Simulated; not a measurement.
Ideal-gas functions of `O=C[SiH](O)Cl` at 298.15 K and 1 bar, from a frequency run at PBE0-D4/def2-TZVP.

Molar mass 110.57 g/mol, point group C1 (symmetry number 1), electronic degeneracy 1, moments of inertia 102.167, 237.073, 296.937 u Å². Harmonic wavenumbers (cm⁻¹, unscaled): 78, 149, 185, 261, 366, 429, 546, 630, 755, 816, 903, 917, 963, 1380, 1767, 2269, 2883, 3838.

Use S(trans) = R[1.5 ln M + 2.5 ln T − 1.1517]; rotational temperatures θ = 24.2544 K / I; S(rot) = R[ln(√π/σ · √(T³/θAθBθC)) + 1.5]; for each mode x = 1.438777 ν̃/T, S = R[x/(eˣ − 1) − ln(1 − e⁻ˣ)] and H = RT x/(eˣ − 1); 1 cm⁻¹ = 0.0119627 kJ/mol; R = 8.31446 J/(mol·K).

Question: By hand: the entropy, in J/(mol·K).

Answer: Translation 167.5. Rotation: θ = 0.2374, 0.1023, 0.0817 K, giving 114.2. Vibration, mode by mode: 16.49, 11.23, 9.53, 6.92, 4.59, 3.61, 2.31, 1.68, 1.03, 0.81, 0.58, 0.55, 0.45, 0.08, 0.02, 0.00, 0.00, 0.00, in all 59.9. Electronic 0.0. Sum 341.6 J/(mol·K).

Question: By hand: H − E and G − E in kJ/mol, counted from the electronic energy.

Answer: Zero-point energy ½ × 19135 × 0.0119627 = 114.5; thermal vibration 9.9; translation, rotation and pV give 4 RT = 9.9. H − E = 134.3 kJ/mol, and G − E = 134.3 − 298.15 × 341.6/1000 = 32.5 kJ/mol.

Vibration gives 18 % of the entropy, 27.7 J/(mol·K) of it from the modes under 150 cm⁻¹: soft modes count most, and the harmonic formula is weakest for them. The sum counts one conformer and one mirror image; others add a mixing term.

Wall times of runs on this molecule (8 atoms): PBE0-D4/def2-TZVP relaxation, 34 s; PBE0-D4/def2-TZVP vibrational analysis, 1.8 min. They ran on 2 threads of Intel Xeon Platinum 8581C. The hosts were shared with other jobs. The program was a development build.
